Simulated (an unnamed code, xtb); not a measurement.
One start relaxed at several levels (xtb for GFN2-xTB, else the unnamed code in def2-TZVP; the unnamed code runs unrestricted): C4H5Si (intended: SMILES [C]1=C[SiH2]C=C1), positions of Si3 and C5 exchanged.

```xyz
10

C     -1.1699    -0.7283     0.6895
C     -1.4399     0.3289    -0.0281
Si     0.1816    -1.2030     0.8319
C      1.1022    -0.4735     0.1792
C      0.2585     0.9590    -0.7215
H     -2.4013     0.7711    -0.2044
H      0.5969     2.2812    -0.1989
H      0.3190     0.8670    -2.1788
H      2.1521    -0.7229     0.2061
H      0.4007    -2.0794     1.4251
```
Charge 0, spin multiplicity 2.

Bonds are judged by distance (1.2 times the sum of covalent radii, 1.32 for bridging hydrogen, 1.5 where pieces are held stiffly; atoms across a flat four-ring of two O, N, S or halogen bridges, and doubly bridged s-block atoms, are not joined).

The multiplicity alone is fixed; the levels may sit in different spatial states.

```csv
level,first stationary point,lowering from it (kcal/mol),final structure,point group,C–C bonds (Å),C–Si bonds (Å),C–H bonds (Å),lowest mode (cm⁻¹),"rough cost (core-s, shared machine)"
GFN2-xTB,minimum,0.0,"lost C–C, C–Si, Si–H, Si–H …; formed C–Si, C–C, Si–H, C–H … (bonds: 3 C–C, 4 C–H, 2 C–Si, 1 H–Si)",C1,1.327 to 1.514,1.783 to 1.841,1.077 to 1.097,230,-
PBE,minimum,0.0,"lost C–C, C–Si, Si–H, Si–H …; formed C–Si, C–C, Si–H, C–H … (bonds: 3 C–C, 4 C–H, 2 C–Si, 1 H–Si)",Cs,1.335 to 1.523,1.733 to 1.830,1.087 to 1.108,276,400
B3LYP (VWN5),minimum,0.0,"lost C–C, C–Si, Si–H, Si–H …; formed C–Si, C–C, Si–H, C–H … (bonds: 3 C–C, 4 C–H, 2 C–Si, 1 H–Si)",Cs,1.326 to 1.525,1.719 to 1.828,1.079 to 1.099,292,800
```

GFN2-xTB: Another start of this set ends 18.0 kcal/mol lower at this level (the intended structure, SMILES [C]1=C[SiH2]C=C1; Cs).
GFN2-xTB: This xTB method has no spin polarisation; the multiplicity only sets the occupations.
PBE: Another start of this set ends 21.8 kcal/mol lower at this level (the intended structure, SMILES [C]1=C[SiH2]C=C1; Cs).
PBE, B3LYP (VWN5): At the end point <S²> = 0.76.
B3LYP (VWN5): Another start of this set ends 25.2 kcal/mol lower at this level (the intended structure, SMILES [C]1=C[SiH2]C=C1; Cs).
